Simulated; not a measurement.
`CB(O)[SiH2][AlH2]`. Total charge 0; spin multiplicity 1.

```xyz
13

C    -1.593    0.049   -1.255
B    -1.030    0.305    0.182
O    -1.881    0.144    1.230
Si    0.921    0.817    0.498
Al    2.312   -1.191    0.320
H    -0.933   -0.592   -1.849
H    -1.640    1.001   -1.799
H    -2.596   -0.385   -1.243
H    -1.493    0.349    2.085
H     1.082    1.442    1.849
H     1.365    1.816   -0.520
H     2.752   -2.007    1.612
H     2.732   -1.748   -1.110
```

(1) List the harmonic frequencies (cm⁻¹, unscaled) at PBE0-D4/def2-TZVP. (Best estimate.)

(2) Is this a minimum?

(3) Give the ideal-gas thermochemistry at 298.15 K and 1 bar (rigid rotor, harmonic oscillator; point group C1, symmetry number 1).

(4) And at 400, 500, 600, 800 and 1000 K?

Answers

(1) The program gave: 31, 64, 70, 77, 181, 308, 319, 362, 404, 481, 516, 540, 618, 650, 663, 779, 839, 864, 921, 957, 1167, 1307, 1355, 1446, 1455, 1901, 1911, 2162, 2185, 3033, 3096, 3127, 3873.

(2) Yes, all 33 modes are real.

(3) Zero-point energy 225.3 kJ/mol; H(298) − E = 252.8 kJ/mol; entropy 406.4 J/(mol·K), of which translation 166.5, rotation 117.5, vibration 122.4; G(298) − E = 131.7 kJ/mol. Modes under 100 cm⁻¹ are hindered rotations or soft bends, so the harmonic entropy is rough.

(4) 
```
T (K)  H − E (kJ/mol)  S (J/mol/K)  G − E (kJ/mol)
  400           268.7        451.9            87.9
  500           286.4        491.5            40.7
  600           306.0        527.1           -10.2
  800           349.3        589.2          -122.1
 1000           396.8        642.1          -245.3
```

Wall times of runs on this molecule (13 atoms): PBE0-D4/def2-TZVP relaxation, 94 s; PBE0-D4/def2-TZVP vibrational analysis, 3.4 min. They ran on 4 threads of Arm Neoverse V1. The hosts were shared, and the program was a development build.
